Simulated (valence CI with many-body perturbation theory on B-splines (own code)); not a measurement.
Valence orbitals of Mt LXI

Level of theory: valence CI with perturbative core correlation (CI+MBPT): three valence electrons over a frozen Dirac-Fock core [Kr] 4d10, radial functions for each j: 7 s, 7 p, 7 d, 7 f, 4 g, 2 h, with the one-electron correlation potential Σ1, the two-electron term Σ2, the three-electron term Σ3, Breit, model QED; selected CI, second order for the rest, scaled by the run's own slope (own B-spline code, finite nucleus).

The last digits are not significant, and no measured levels were compared; by estimate large intervals hold to a few tenths of a per cent, small ones and those within an open d or f shell to about a per cent. The list stops below the first excitations out of the core. Only levels of the ground parity were solved; by the run's estimate the other parity begins above the list, which can be wrong where configurations are misplaced. The start configuration was taken from a lighter ion of the sequence.

These are the spectroscopic orbitals of the CI (the correlating ones are not listed), shaped by the core and the other valence electrons. h is the expectation value of the core's Dirac-Fock operator, without the valence repulsion; Σ1 is computed up to l = 3 at one energy for each symmetry, that of its lowest orbital but kept below the first core excitation, so for empty shells it is not the orbital's own correlation shift; Breit and QED include the response of the core.

```
Orbital  h (hartree)  Σ1 (cm⁻¹)  Breit (cm⁻¹)  QED (cm⁻¹)  ⟨r⟩ (bohr)
  5s1/2      -118.74     -23534         29118       20594      0.4067
  6s1/2      -76.308      -8241         14258       10355      0.6336
  7s1/2      -53.271      -4160          8127        6063      0.9066
  5p1/2      -114.76     -23631         43891        4197      0.4076
  6p1/2      -74.187      -8617         22507        2200      0.6364
  7p1/2      -52.003      -4378         12681        1293      0.9142
  5p3/2      -103.49     -15912         18802        4403      0.4549
  6p3/2      -68.297      -6736         10092        2399      0.6929
  7p3/2      -48.521      -3609          7074        1441      0.9811
  5d3/2       -97.59     -17714         16739        -712      0.4522
  6d3/2      -65.084      -7526          9233        -364      0.6971
  7d3/2       -46.58      -4055          5587        -211      0.9923
  5d5/2      -95.514     -16259         11239         119      0.4633
  6d5/2      -63.964      -6975          6121        90.0      0.7102
  7d5/2      -45.903      -3768          3784        62.5       1.008
  4f5/2      -146.66     -34225         15026       -3009      0.2303
  5f5/2      -88.847     -18105          6964       -1048      0.4470
  4f7/2      -145.15     -32383          6215       -1899      0.2342
  5f7/2      -88.206     -17213          3190        -612      0.4511
  5g7/2      -82.391                      524        -484      0.4173
  5g9/2      -82.174                     -954        -298      0.4194
```

Among the shells of the start configuration 4f3, Σ1 is largest in size for 4f5/2, where it is 0.11 % of h.

Lowest root of each symmetry, sizes in configuration state functions:

| J | Parity | Roots | Reference | Variational | Second order | Change by selected CI (cm⁻¹) | Change by second order (cm⁻¹) |
| --- | --- | --- | --- | --- | --- | --- | --- |
| 1/2 | odd | 3 | 56 | 2802 | 2652 | -4884 | 0 |
| 3/2 | odd | 7 | 97 | 5139 | 4671 | -4430 | 0 |
| 5/2 | odd | 8 | 114 | 6469 | 5930 | -5354 | 0 |
| 7/2 | odd | 8 | 116 | 6659 | 9077 | -3594 | 0 |
| 9/2 | odd | 8 | 104 | 6145 | 979 | -2815 | 0 |
| 11/2 | odd | 6 | 82 | 5075 | 719 | -2365 | 0 |
| 13/2 | odd | 4 | 51 | 3850 | 2669 | -2982 | 0 |
| 15/2 | odd | 3 | 27 | 2260 | 283 | -3131 | 0 |
| 17/2 | odd | 1 | 8 | 1209 | 295 | -3312 | 0 |

Time and hardware: the run behind this needed 55 s of wall time on one thread of Intel Xeon at 2.3 GHz. The host was shared with other jobs, which can slow a run.
